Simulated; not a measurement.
`C=N[CH](F)[GeH3]` and `C=NC(F)N[SiH3]` differ in one atom or group.

PBE0-D4/def2-TZVP geometries, multiplicity 1. Each molecule was computed in one conformer, which needn't be the lowest.

Scalar relativity is left out up to krypton.

```csv
property,`C=N[CH](F)[GeH3]`
size of the dipole moment (PBE/def2-TZVPP) / D,2.59
HOMO–LUMO gap (PBE/def2-TZVPP) / eV,4.33
LUMO energy (PBE0/def2-TZVPP) / eV,-1.04
HOMO energy (ωB97M-V/def2-TZVPP) / eV,-10.12
HOMO energy (B3LYP/def2-TZVPP) / eV,-7.68
HOMO–LUMO gap (ωB97M-V/def2-TZVPP) / eV,11.24
```

Question: Give the same properties after the change, and the shifts. (An estimate is asked.)

Answer: The calculation gave: 
```
                                      property  `C=NC(F)N[SiH3]`  shift
size of the dipole moment (PBE/def2-TZVPP) / D              1.00  -1.59
           HOMO–LUMO gap (PBE/def2-TZVPP) / eV              4.22  -0.11
            LUMO energy (PBE0/def2-TZVPP) / eV             -0.84   0.20
         HOMO energy (ωB97M-V/def2-TZVPP) / eV             -9.96   0.16
           HOMO energy (B3LYP/def2-TZVPP) / eV             -7.38   0.30
       HOMO–LUMO gap (ωB97M-V/def2-TZVPP) / eV             11.30   0.06
```

With PBE0 the HOMO rises by 0.26 eV and the LUMO rises by 0.20 eV, so the gap narrows by about 0.06 eV. PBE moves the HOMO by 0.27 eV and ωB97M-V by 0.16 eV. Dipoles are sizes alone; their direction can turn.

B3LYP here is the variant with VWN-RPA as its local correlation; programs differ in this.

Positive LUMOs are unbound, so they and the gaps depend on the basis.

Wall-clock times of runs on species here (11 to 13 atoms): PBE0-D4/def2-TZVPP single point (2 runs), 1.6 to 1.7 s each on 2 to 4 threads, plus one NVIDIA H100 GPU for one of the runs; PBE0-D4/def2-TZVP relaxation (2 runs), 17 to 31 s each on 2 to 4 threads, plus one NVIDIA H100 GPU for one of the runs. They ran on AMD EPYC 7R13 or Intel Xeon 6975P-C. The hosts and some GPUs were shared, so the times are rough. The program was a development build.
